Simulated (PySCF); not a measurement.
Molfile (atoms numbered from 1):
```
C12H10N2
     RDKit          3D

 24 25  0  0  0  0  0  0  0  0999 V2000
   -3.3009    0.5724    0.1999 C   0  0  0  0  0  0  0  0  0  0  0  0
   -3.2964   -0.7735    0.5672 C   0  0  0  0  0  0  0  0  0  0  0  0
   -2.2751   -1.6129    0.1335 C   0  0  0  0  0  0  0  0  0  0  0  0
   -1.2206   -1.0934   -0.6247 C   0  0  0  0  0  0  0  0  0  0  0  0
   -0.2515   -2.0170   -1.0977 N   0  0  0  0  0  0  0  0  0  0  0  0
    0.9670   -1.8036   -1.0684 N   0  0  0  0  0  0  0  0  0  0  0  0
    1.5539   -0.7008   -0.3934 C   0  0  0  0  0  0  0  0  0  0  0  0
    2.5769   -0.0191   -1.0611 C   0  0  0  0  0  0  0  0  0  0  0  0
    3.2431    1.0251   -0.4274 C   0  0  0  0  0  0  0  0  0  0  0  0
    2.9322    1.3565    0.8917 C   0  0  0  0  0  0  0  0  0  0  0  0
    1.9480    0.6392    1.5733 C   0  0  0  0  0  0  0  0  0  0  0  0
    1.2508   -0.3819    0.9369 C   0  0  0  0  0  0  0  0  0  0  0  0
   -1.2308    0.2537   -1.0099 C   0  0  0  0  0  0  0  0  0  0  0  0
   -2.2757    1.0759   -0.6021 C   0  0  0  0  0  0  0  0  0  0  0  0
   -4.1129    1.2267    0.5250 H   0  0  0  0  0  0  0  0  0  0  0  0
   -4.1056   -1.1772    1.1802 H   0  0  0  0  0  0  0  0  0  0  0  0
   -2.2696   -2.6774    0.3776 H   0  0  0  0  0  0  0  0  0  0  0  0
    2.8281   -0.3199   -2.0804 H   0  0  0  0  0  0  0  0  0  0  0  0
    4.0243    1.5721   -0.9605 H   0  0  0  0  0  0  0  0  0  0  0  0
    3.4689    2.1636    1.3952 H   0  0  0  0  0  0  0  0  0  0  0  0
    1.7173    0.8804    2.6136 H   0  0  0  0  0  0  0  0  0  0  0  0
    0.4774   -0.9397    1.4675 H   0  0  0  0  0  0  0  0  0  0  0  0
   -0.4252    0.6478   -1.6318 H   0  0  0  0  0  0  0  0  0  0  0  0
   -2.2871    2.1240   -0.9104 H   0  0  0  0  0  0  0  0  0  0  0  0
  1  2  2  0
  2  3  1  0
  3  4  2  0
  4  5  1  0
  5  6  2  0
  6  7  1  0
  7  8  2  0
  8  9  1  0
  9 10  2  0
 10 11  1  0
 11 12  2  0
  4 13  1  0
 13 14  2  0
 14  1  1  0
 12  7  1  0
  1 15  1  0
  2 16  1  0
  3 17  1  0
  8 18  1  0
  9 19  1  0
 10 20  1  0
 11 21  1  0
 12 22  1  0
 13 23  1  0
 14 24  1  0
M  END
```

Geometry: PBE0-D3(BJ)/def2-SVP; GIAO shifts from PySCF 2.14.0 with density-fitted response routines, gas phase, non-relativistic, averaged over equivalent atoms.

At PBE0/pcSseg-1 (288 basis functions):
```json
{"atoms": "C4/C7", "δ (ppm)": "157.1"}
{"atoms": "C2/C9/C11/C14", "δ (ppm)": "134.1"}
{"atoms": "C1/C10", "δ (ppm)": "132.3"}
{"atoms": "C3/C8/C12/C13", "δ (ppm)": "126.7"}
{"atoms": "N5/N6", "δ (ppm)": "624.7"}
{"atoms": "H16/H19/H21/H24", "δ (ppm)": "7.37"}
{"atoms": "H15/H20", "δ (ppm)": "7.22"}
{"atoms": "H17/H18/H22/H23", "δ (ppm)": "6.91"}
```

Shifts are taken against calculated references (same method and geometry level): 13C (184.41 ppm), 1H (31.27 ppm) against TMS; NH3 for 15N (265.67 ppm).

Estimate the result of repeating the calculation with B3LYP/pcSseg-1.

## Answers


```json
{"atoms": "C4/C7", "δ at B3LYP/pcSseg-1": "158.9", "change": "+1.8"}
{"atoms": "C2/C9/C11/C14", "δ at B3LYP/pcSseg-1": "134.5", "change": "+0.4"}
{"atoms": "C1/C10", "δ at B3LYP/pcSseg-1": "132.7", "change": "+0.4"}
{"atoms": "C3/C8/C12/C13", "δ at B3LYP/pcSseg-1": "127.4", "change": "+0.7"}
{"atoms": "N5/N6", "δ at B3LYP/pcSseg-1": "627.5", "change": "+2.8"}
{"atoms": "H16/H19/H21/H24", "δ at B3LYP/pcSseg-1": "7.23", "change": "-0.14"}
{"atoms": "H15/H20", "δ at B3LYP/pcSseg-1": "7.08", "change": "-0.14"}
{"atoms": "H17/H18/H22/H23", "δ at B3LYP/pcSseg-1": "6.79", "change": "-0.12"}
```

Referencing at the same level of theory: 13C (σ = 179.24 ppm) and 1H (σ = 31.38 ppm) vs TMS; 15N (σ = 263.54 ppm) against NH3.

The largest change is at N5/N6 (azo nitrogen). Cost: 288 basis functions. The order of the carbon signals is the same at both levels.

The carbons averaged at δ 126.7 differ by 13 ppm in this conformer. Experimental scales use liquid or dissolved standards, which lie at an offset from isolated NH3 (liquid NH3: subtract about 20 ppm). Unscaled 15N shifts of sp2 nitrogen often come out too high even then, by a few to some tens of ppm.

Wall times with 24 atoms in the input: B3LYP/pcSseg-1 NMR shielding, 48 s; PBE0/pcSseg-1 NMR shielding, 58 s. They ran on 2 threads of Intel Xeon Platinum 8488C. The times give a sense of scale, and aren't a controlled comparison. The hosts were shared with other jobs.
